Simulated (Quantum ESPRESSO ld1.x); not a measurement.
All-electron atom: Cf22+ in [Xe] 4f14 5d8 (the NIST ground configuration). Method: scalar-relativistic Kohn-Sham, revPBE, spin-unpolarised, spherical densities, point nucleus; computed with ld1.x of Quantum ESPRESSO 7.5.

Radial electron density D(r) = 4 pi r^2 rho(r):

```
   r/bohr * D(r) (the largest magnitude, 195, reaches the edge; | marks zero)
0.0009948 |        *
  0.00114 |         *
 0.001295 |           *
 0.001484 |             *
 0.001687 |               *
 0.001932 |                 *
 0.002214 |                    *
 0.002516 |                       *
 0.002883 |                          *
 0.003277 |                            *
 0.003754 |                               *
 0.004301 |                                  *
 0.004888 |                                    *
   0.0056 |                                      *
 0.006365 |                                       *
 0.007292 |                                        *
 0.008354 |                                        *
 0.009495 |                                       *
  0.01088 |                                     *
  0.01236 |                                    *
  0.01417 |                                   *
  0.01623 |                                  *
  0.01844 |                                    *
  0.02113 |                                      *
  0.02402 |                                          *
  0.02752 |                                               *
  0.03153 |                                                   *
  0.03583 |                                                      *
  0.04105 |                                                      *
  0.04703 |                                                   *
  0.05345 |                                               *
  0.06124 |                                            *
   0.0696 |                                           *
  0.07974 |                                             *
  0.09136 |                                                 *
   0.1038 |                                                    *
    0.119 |                                                    *
   0.1352 |                                              *
   0.1549 |                                       *
   0.1775 |                                 *
   0.2017 |                                 *
   0.2311 |                                    *
   0.2626 |                                       *
   0.3009 |                                    *
   0.3447 |                             *
   0.3918 |                     *
   0.4489 |               *
   0.5102 |            *
   0.5845 |           *
   0.6697 |         *
   0.7611 |       *
    0.872 |    *
   0.9911 | *
    1.135 |*
    1.301 *
    1.479 *
    1.694 *
    1.925 *
    2.206 *
```

D(r) has 4 maxima, at r = 0.00747, 0.0385, 0.109, 0.265 bohr, and minima at 0.0156, 0.0680, 0.189 bohr, inside which lie 1.82, 10.73, 30.05 electrons.

Time and hardware: the calculation behind this took 0.72 s on one thread of Intel Xeon at 2.6 GHz. The host was shared with other jobs, which can slow a run.
